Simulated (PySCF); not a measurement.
The vertical singlet excitations below were computed for one of the candidates. Computed with TDDFT B3LYP/def2-SVPD, vertical, gas phase, core orbitals frozen in the response (PySCF). Geometries: PBE0-D3(BJ)/def2-SVP, one conformer each. Relativistic effects are left out although some hold elements past zinc.

```
state  E (eV)       f
   S1    6.39  0.0040
   S2    6.43  0.0005
   S3    6.56   0.012
   S4    6.62  0.0022
   S5    6.75  0.0073
   S6    6.84   0.050
   S7    6.91  0.0021
   S8    6.97   0.044
   S9    7.02   0.024
  S10    7.09   0.010
```

Triplets computed (Tamm–Dancoff): 4.34, 6.28, 6.30, 6.37 eV.

Question: Which candidate is it? All have the formula C7H14GeO.
A. `[O]([C@@H]1[C@]2(C[C@@H](C2)C)C1)[GeH3]`
B. `C=C(C/C=C\CC)[O][GeH3]`
C. `C=CC/C(C)=C(\C)[O][GeH3]`
D. `CC[C@@H]1C=C[C@H](OC)[GeH2]1`
E. `CC(C)[O][GeH]1[CH2]C=C[CH2]1`

Answer: E. Its S1, at 6.39 eV, is the highest among the candidates; the nearest of the others has S1 at 5.62 eV. S1 is HOMO→LUMO+2 (66%), HOMO→LUMO+1 (31%). Löwdin shares by element: HOMO carbon 83% or more (atoms not listed hold the other 17%); LUMO carbon 78% or more (atoms not listed hold the other 21%). At the same level the other candidates give, for their lowest levels:
- `CC[C@@H]1C=C[C@H](OC)[GeH2]1`: 5.56 eV (f 0.012); 6.01 eV (f 0.008); 6.15 eV (f 0.037); 6.45 eV (f 0.001); 6.62 eV (f 0.058); T1 4.34 eV; HOMO -6.58, LUMO -0.07 eV
- `C=CC/C(C)=C(\C)[O][GeH3]`: 4.72 eV (f 0.048); 5.02 eV (f 0.038); 5.15 eV (f 0.022); 5.79 eV (f 0.094); 5.89 eV (f 0.004); T1 3.93 eV; HOMO -5.80, LUMO -0.30 eV
- `C[C@H]1C[C@@]2(C[C@@H]2[O][GeH3])C1`: 5.62 eV (f 0.009); 5.93 eV (f 0.009); 6.33 eV (f 0.022); 6.58 eV (f 0.021); 6.68 eV (f 0.043); T1 5.39 eV; HOMO -6.71, LUMO -0.15 eV
- `C=C(C/C=C\CC)[O][GeH3]`: 5.16 eV (f 0.000); 5.47 eV (f 0.029); 5.72 eV (f 0.048); 5.86 eV (f 0.004); 6.05 eV (f 0.078); T1 4.27 eV; HOMO -6.34, LUMO -0.28 eV

Run times: 5 timed runs behind this (TDDFT B3LYP/def2-SVPD; inputs of 23 atoms) took 3.9 to 13 min of wall time each (median 9.9 min), on one thread of various Arm Neoverse processors. The hosts were shared with other jobs.
